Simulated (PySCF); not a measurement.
# A survey of 29Si NMR shifts

Computed data (PySCF 2.14): PBE0/pcSseg-1 with gauge-including orbitals, GFN2-xTB geometry. One averaged value for each set of equivalent atoms, gas phase, relativity neglected, a single conformation.

Shieldings were converted by a linear fit to measured shifts: 29Si: δ = 279.94 − 0.822σ (rms 8.9 ppm, 72 shifts, 25.8 ppm with the 6 outliers that the fit left out vs TMS, solution or neat liquid). Occasional misses reach two or three times the rms, and more in compound classes unlike the fitted ones.

Problem. Give the 29Si shifts of `C=C[SiH2]SC(=C)C`, `FCC[SiH2][SiH3]`, `CC#C[SiH2]c1cccnc1`, `C=C(C#CC)/C=C/[SiH2]C#N`, `C=CC[C@@H]1C[SiH2]S1`.

Solution. 
```csv
compound,environment,δ (ppm)
C=C[SiH2]SC(=C)C,"silicon bonded to C, S, 2 H",-41.0
[F:1][CH2:2][CH2:3][SiH2:4][SiH3:5],"Si4: silicon bonded to C, Si, 2 H",-70.8
[F:1][CH2:2][CH2:3][SiH2:4][SiH3:5],"Si5: silicon bonded to Si, 3 H",-100.8
CC#C[SiH2]c1cccnc1,"silicon bonded to 2 C, 2 H",-64.9
C=C(C#CC)/C=C/[SiH2]C#N,"silicon bonded to 2 C, 2 H",-65.4
C=CC[C@@H]1C[SiH2]S1,"silicon bonded to C, S, 2 H, in a 4-membered ring",-29.2
```

Problem. Match the shifts -35.1, -43.4, -60.7, -105.1 ppm to `C1C[C@@H]([SiH]2CC2)S1`, `C#CC[SiH2]c1ccccn1`, `O=C(CO[SiH3])n1cccc1`, `C#Cc1ccc(N[SiH3])cc1`.

Solution. -35.1: O=C(CO[SiH3])n1cccc1 (silicon bonded to O, 3 H); -43.4: C#CC[SiH2]c1ccccn1 (silicon bonded to 2 C, 2 H); -60.7: C#Cc1ccc(N[SiH3])cc1 (silicon bonded to N, 3 H); -105.1: C1C[C@@H]([SiH]2CC2)S1 (silicon bonded to 3 C, H, in a 3-membered ring).

Time and hardware: 9 timed runs behind this (PBE0/pcSseg-1 NMR shielding; inputs of 14 to 19 atoms) took 21 s to 1.7 min of wall time each (median 53 s), on one thread of Arm Neoverse N1 or Arm Neoverse V1. The hosts were shared with other jobs.
